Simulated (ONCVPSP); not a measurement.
**Pseudopotential generation for Kr: ONCV, PBE, scalar-relativistic.**

Kr (Z = 36), optimised norm-conserving Vanderbilt (ONCV), made with ONCVPSP 4.0.1 (PBE, scalar-relativistic). Core [Ar] 3d10, reference 4s2 4p6. Waves: 4s: rc 1.10 bohr, ncon 4, nbas 8, qcut 6.7 1/bohr, 2 projectors, debl 1.4 Ha; 4p: rc 1.30 bohr, ncon 4, nbas 6, qcut 6.8 1/bohr, 2 projectors, debl 2.8 Ha; d scattering state at 0.15 Ha: rc 1.35 bohr, ncon 5, nbas 9, qcut 7.7 1/bohr, 2 projectors, debl 0.8 Ha. Local part: polynomial inside 0.90 bohr (lpopt 5, dvloc0 6 Ha). Core correction: none.

All-electron outer shells of the reference configuration (PBE, scalar-relativistic, ld1.x):

```json
{"shell": "3p", "level (eV)": "-195.19", "outermost node (bohr)": "0.20", "outermost maximum (bohr)": "0.46"}
{"shell": "3d", "level (eV)": "-81.40", "outermost node (bohr)": "–", "outermost maximum (bohr)": "0.41"}
{"shell": "4s", "level (eV)": "-23.05", "outermost node (bohr)": "0.64", "outermost maximum (bohr)": "1.34"}
{"shell": "4p", "level (eV)": "-9.25", "outermost node (bohr)": "0.67", "outermost maximum (bohr)": "1.55"}
```

Problem. Is a potential produced?

Solution. No. ONCVPSP 4.0.1 stopped with "test_data: must have ncon+3 <= nbas <= ncon+5, l= 1": the input breaks a rule of the program on the basis size: nbas must lie between ncon + 3 and ncon + 5.

Cost: the ONCVPSP run behind this lasted 0.01 s of wall time on one thread (processor not recorded).
